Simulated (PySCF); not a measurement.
**Removing the step error of a finite difference**

System: C2H3AlBrCl (SMILES C=[CH][Al]([Cl])[Br]), singlet, geometry from GFN2-xTB (such geometries of metal compounds can be far from the true shape). Level: HF/6-31G, polarisability run with PySCF. Sums are taken with unrounded values, so a last digit can differ.

Second differences of the energy in a field along z gave a polarisability along z of 54.834 bohr³ at step 0.02 and 56.067 bohr³ at step 0.05 (atomic units).

**Question.** Extrapolate to zero step.

**Answer.** The leading error of a symmetric difference goes as h², so A(h) = A0 + c h². Then c = (56.067 - (54.834))/(0.05² - 0.02²) = 587 (atomic units) and A0 = 54.834 - c × 0.02² = 54.599 bohr³. The analytic value from the same program and level is 54.621 bohr³: the smaller step missed it by 0.212, the extrapolation by -0.022.
